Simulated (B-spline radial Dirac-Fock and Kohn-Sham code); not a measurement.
Characteristic X-ray lines: Es⁷⁰⁺

System: Es⁷⁰⁺ in the configuration [Ar] 3d10 4s1.

The run's input, task.json:

```json
{"items": [{
  "Z": 99,
  "q": 70,
  "cfg": [[1, 0, 2], [2, 0, 2], [2, 1, 6], [3, 0, 2], [3, 1, 6], [3, 2, 10], [4, 0, 1]],
  "A": 252,
  "rrms": 5.8505,
  "do": ["binding"]
}]}
```

Command: `python xray_run.py task.json out`

Model: relaxed Dirac-Fock hole states (ΔSCF) with Breit and QED corrections and a finite nucleus. Program: an atomic code on a B-spline grid. A line energy is the difference of two single-hole energies; the list is a selection of electric-dipole transitions between resolved j subshells. Electron correlation is not included.

```
       line  energy (eV)  wavelength (Å)
 Kβ1 (K-M3)     133577.6        0.092818
 Kβ3 (K-M2)     132208.5        0.093779
 Kα1 (K-L3)     118141.8         0.10495
 Kα2 (K-L2)     112626.5         0.11008
Lγ5 (L2-N1)      24948.1         0.49697
Lβ3 (L1-M3)      21849.8         0.56744
Lβ1 (L2-M4)      21528.7         0.57590
Lβ4 (L1-M2)      20480.7         0.60537
Lβ6 (L3-N1)      19432.8         0.63801
Lα1 (L3-M5)      16280.6         0.76155
Lα2 (L3-M4)      16013.5         0.77425
```

Values without a named source are computed, but for edge energies of neutral atoms, which are taken from tables.
